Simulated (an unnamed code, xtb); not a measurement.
C7H5F: 4 structures ranked

4 gas-phase structures of C7H5F, from a drawn sample of its isomers (lower ones may exist). Each was relaxed with GFN2-xTB:

A. `C#C[C@@H]1C=CC(F)=C1`, a singlet
B. `FC1C2=CC=CC=C21`, a singlet
C. `C#CC1=CC=C[C@@H]1F`, a singlet
D. `FC1=CC=CC12C=C2`, a singlet

Question: Make a reasoned guess at their ranking by r2SCAN-D4/def2-SVP single-point energy.

Answer: Calculated order at r2SCAN-D4/def2-SVP: B (0.0), C (16.9), A (19.3), D (24.3) kcal/mol.

Energies above the lowest of each column, in kcal/mol; the last columns are at B3LYP-D3(BJ)/def2-SVP geometries and were run for some of them only (a dash: not run or not comparable):

```tsv
structure	GFN2-xTB	HF/STO-3G	r2SCAN-D4/def2-SVP	B3LYP-D3(BJ)/def2-SVP	CCSD(T)/def2-SVP + ΔMP2/def2-TZVPP
B	0.0	0.0	0.0	0.0	0.0
C	7.9	5.6	16.9	13.0	5.8
A	7.1	3.7	19.3	15.2	7.1
D	17.4	23.2	24.3	–	–
```

Every level run on B puts it lowest or level with the lowest. Frequencies (GFN2-xTB) were run for A, B, C alone. ΔMP2 is the change of the MP2 energy from the smaller to the larger basis.

Over these structures GFN2-xTB departs from r2SCAN-D4/def2-SVP by 3.6 kcal/mol on average once a common shift is removed. The r2SCAN-D4/def2-SVP energy: about 1.8 s on a shared host (unnamed code).

Hardware used for the timed runs behind this: 4 threads of Arm Neoverse V1. The machines were shared, and the unnamed code was a development build.
